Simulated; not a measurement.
Reactions of `NC[SiH2][SiH2]Cl`.

Isolated molecules relaxed with PBE0-D4/def2-TZVP; ΔE leaves out vibrations. CCSD(T)/CBS adds triple-zeta CCSD(T) − MP2 to the extrapolated MP2 energy (def2 sets, frozen cores). DFT in def2-TZVPP. def2 core potentials past Kr. For Ge, I, Sn outer-core shells are correlated without core-valence functions, which leaves a few kJ/mol of doubt a bond. Scalar relativity is left out up to krypton. Each species was taken in one conformer, which may not be the lowest.

| reaction | PBE-D4 (eV) | ωB97M-V (eV) | r2SCAN-D4 (eV) | PBE0-D4 (eV) |
| --- | --- | --- | --- | --- |
| `NC[SiH2][SiH2]Cl` + HI → `Cl[SiH2]I` + `NC[SiH3]` | -0.74 | -0.88 | -0.83 | -0.78 |
| `NC[SiH2][SiH2]Cl` + `F[SiH2]C#[C][GeH3]` → `F[SiH2]C#C[SiH2]Cl` + `NC[SiH2][GeH3]` | -0.34 | -0.38 | -0.38 | -0.34 |
| `NC[SiH2][SiH2]Cl` + `[SiH3][NH][SnH3]` → `[SiH3]N[SiH2][SiH2]Cl` + `N[CH2][SnH3]` | -0.31 | -0.33 | -0.31 | -0.32 |
| `NC[SiH2][SiH2]Cl` + `CC(N)=O` → `CC(=O)N[SiH2]Cl` + `NC[SiH3]` | -0.45 | -0.71 | -0.60 | -0.51 |
| `NC[SiH2][SiH2]Cl` + `BC[SiH2]O` → `O[SiH2][SiH2][SiH2]Cl` + `BCCN` | 0.38 | 0.55 | 0.46 | 0.40 |

Task: Give the CCSD(T)/CBS values in the same order. (Best estimate.)

Result: the program gave: -0.89, -0.37, -0.32, -0.69, 0.49 eV.

Largest T1 diagnostic: 0.014, for `CC(N)=O`.

Wall-clock times of runs on species here: PBE0-D4/def2-TZVP vibrational analysis (12 runs), 3.6 s to 9 min each. They ran on 2 to 4 threads of various AMD EPYC, Arm Neoverse and Intel Xeon processors (where recorded). Some shared hosts; development build.
